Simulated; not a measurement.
Consider the ligand exchange at the Si–F bond: `C=C[SiH](F)OC` + `CO[SiH](O)F` → `C=C[Si@@H](OC)O[Si@H](F)OC` + H–F.

Program: an electronic-structure code. Geometries: PBE0-D4/def2-TZVP. ΔE: electronic, gas phase. CCSD(T)/CBS adds triple-zeta CCSD(T) − MP2 to the extrapolated MP2 energy (def2 sets, frozen cores). This one scheme is used for every species. DFT in def2-TZVPP. B3LYP here is the variant with VWN-RPA as its local correlation; programs differ in this. One conformer a species, not always the lowest.

Problem. Is it downhill or uphill in electronic energy at CCSD(T)/CBS, and by how much? (Estimate.)

Solution. Computed: Uphill: ΔE = +12.7 kJ/mol.

Problem. What do these levels give: PBE-D4, r2SCAN-D4, PBE0-D4, r2SCAN, PBE0, B3LYP, MP2/def2-TZVPP, CCSD(T)/def2-TZVPP, MP2/def2-QZVPP, SCS-MP2/def2-QZVPP, HF/CBS(def2), MP2/CBS(def2)? (An estimate is asked.)

Solution. The calculation gave: PBE-D4 16.0, r2SCAN-D4 19.7, PBE0-D4 13.0, r2SCAN 25.2, PBE0 26.8, B3LYP 33.7, MP2/def2-TZVPP 12.4, CCSD(T)/def2-TZVPP 13.5, MP2/def2-QZVPP 12.0, SCS-MP2/def2-QZVPP 17.0, HF/CBS(def2) 31.5, MP2/CBS(def2) 11.6 kJ/mol.

Largest T1 diagnostic among the species: 0.012.

In def2-TZVPP, CCSD(T) changes the Hartree–Fock value by −17.8 kJ/mol (the triples alone add −2.7 kJ/mol) and MP2 changes it by −18.9 kJ/mol. From PBE to PBE0 (25 % exact exchange), in def2-TZVPP and without D4, ΔE moves by −3.8 kJ/mol. The D4 term adds −22.1 kJ/mol with B3LYP and −13.8 kJ/mol with PBE0; it sums over pairs of atoms, weighted by their polarisabilities, and B3LYP, whose exchange is more repulsive, gets the larger term.

Wall times of runs on species here (2 to 10 atoms): CCSD(T)/def2-QZVPP single point, 0.75 s on 2 threads; PBE0-D4/def2-TZVP vibrational analysis (2 runs), 1.2 s to 1.8 min each on 2 to 4 threads. The processor wasn't recorded. The program was a development build.
